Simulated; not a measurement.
# Interaction energy ladder

The pair of Br⁻ (SMILES [Br-], atom 1) and CS2 (SMILES S=C=S, atoms 2–4), both closed shells, in one local arrangement (a lower one may exist), relaxed at PBE0-D4/def2-TZVPD:

```
4
angstrom
Br 0.7121 -0.2445 -3.2878
S -0.4090 0.2930 -0.4313
C -0.2679 0.1016 1.0907
S -0.0351 -0.1502 2.6284
```

Computed with an electronic-structure code (basis: def2-TZVPPD, with def2-QZVPPD for the basis limit); correlated methods freeze the cores. Filled d shells of the heavier atoms are correlated. The def2 sets are not built for correlating such inner shells, so the correlated values are less sure here. B3LYP uses VWN-RPA correlation. Extrapolation: Hartree–Fock as exp(−7.88 √X), correlation as X^−2.97. Interaction energies count from these two fragments, frozen as in the pair, with the counterpoise correction; negative means bound.

(1) What is the interaction energy by CCSD(T) at an estimated basis limit (MP2 extrapolated from triple and quadruple zeta, plus CCSD(T) − MP2 in triple zeta)? (An estimate is asked for; the value comes from the calculation.)

(2) Which atoms make the shortest contact between the fragments?

T1 diagnostic: at most 0.021.

Answers

(1) By the calculation: -36.1 kJ/mol. Hartree–Fock alone gives -13.0 kJ/mol at the basis limit. It counts from the two fragments frozen as in the pair.

The same quantity by other methods in triple zeta, and each one's difference from that estimate:
```csv
method,E_int (kJ/mol),difference
PBE-D4,-48.5,-12.4
revPBE-D4,-45.0,-9.0
BLYP-D4,-43.1,-7.0
r2SCAN-D4,-42.6,-6.5
B97M-V,-39.0,-2.9
PBE0-D4,-41.5,-5.5
B3LYP-D4,-39.0,-2.9
HSE06-D4,-42.3,-6.3
wB97X-V,-32.2,3.9
wB97M-V,-33.3,2.8
B2PLYP,-31.4,4.7
HF,-12.7,23.4
MP2,-34.3,1.8
CCSD,-26.7,9.4
CCSD(T),-29.2,6.9
```
Differences are method less estimate.

(2) Br1 and S2, 3.12 Å apart.

Energy to bend the free fragments (PBE0-D4 minima) into their shapes in the pair, CCSD(T)/def2-TZVPPD: CS2 1.4 kJ/mol. This must be added to the interaction energy to get the binding energy from relaxed fragments.

Basis-set superposition shift (counterpoise-corrected less uncorrected): CCSD(T) 4.2; MP2 4.0; HF 0.4; PBE0-D4 0.4; wB97M-V 0.4 kJ/mol.

For scale, one of the runs: CCSD(T)/def2-TZVPPD, 196 basis functions, launched by `dft run in.yaml --threads 4 --pin off --events-out ev --progress --plain --max-ram 9574MiB`. The run took 24 s on 4 CPU threads of an Arm Neoverse V1 (shared host), with 1.5 GiB of host memory at its peak.
